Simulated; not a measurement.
## Which is lower?

The two ends of one reaction step of CH4BFOS, singlet (PBE0-D4/def2-TZVP).

A:

| atom | x (Å) | y (Å) | z (Å) |
| --- | --- | --- | --- |
| B1 | -0.5722 | -0.7753 | 0.3926 |
| S2 | 1.3437 | 1.7678 | 0.5679 |
| O3 | -1.2618 | -0.2660 | -0.6222 |
| C4 | -0.1394 | -1.2458 | -0.9645 |
| H5 | 0.2287 | 2.2931 | 0.0368 |
| F6 | -0.6372 | -0.7681 | 1.6997 |
| H7 | 0.8890 | 1.9189 | 1.8211 |
| H8 | 0.6704 | -0.7705 | -1.5095 |
| H9 | -0.5212 | -2.1541 | -1.4219 |

B:

```xyz
9
angstrom
B -0.0743 0.1945 1.0205
S -0.1682 1.6051 2.1552
O 0.0182 0.3705 -0.3081
C 0.0932 -0.7152 -1.2178
H 1.0235 -0.6319 -1.7818
F -0.1010 -1.0238 1.5643
H -0.1081 2.5259 1.1811
H -0.7483 -0.6477 -1.9090
H 0.0649 -1.6774 -0.7044
```

Computed with an electronic-structure code (basis: def2-TZVPP); correlated methods freeze the cores. B3LYP uses VWN-RPA correlation.

Q: Which structure is lower at CCSD(T), and by how much? (To be estimated.)

A: The calculation gives: B, by 2.437 eV (electronic energy, against the other). By their contacts, A is a complex of CH₂BFO ([F][B]1[CH2][O]1) + H₂S and B is CH₄BFOS ([CH3][O][B]([F])[SH]).

All methods give the same order:

```tsv
method	E(B) − E(A) (eV)
SPW92	-2.554
PBE-D4	-2.333
BLYP-D4	-2.296
r2SCAN-D4	-2.454
B97M-V	-2.397
PBE0-D4	-2.479
B3LYP-D4	-2.426
r2SCAN0-D4	-2.549
BHLYP-D4	-2.598
CAM-B3LYP-D4	-2.495
wB97X-V	-2.460
wB97M-V	-2.414
B2PLYP	-2.439
PBE-QIDH	-2.555
RPA on PBE	-2.345
HF	-2.654
MP2	-2.450
CCSD	-2.469
CCSD(T)	-2.437
```

No T1 diagnostic of these runs exceeds 0.014.

Labels in which every atom is bracketed show which atoms are joined, not bond orders.

For scale, one of the runs: CCSD(T)/def2-TZVPP, 222 basis functions (an equivalent command: `dft run in.yaml --threads 4`). Time: 87 s of wall clock on 4 CPU threads; the host was shared. Peak host memory: 3.6 GiB.
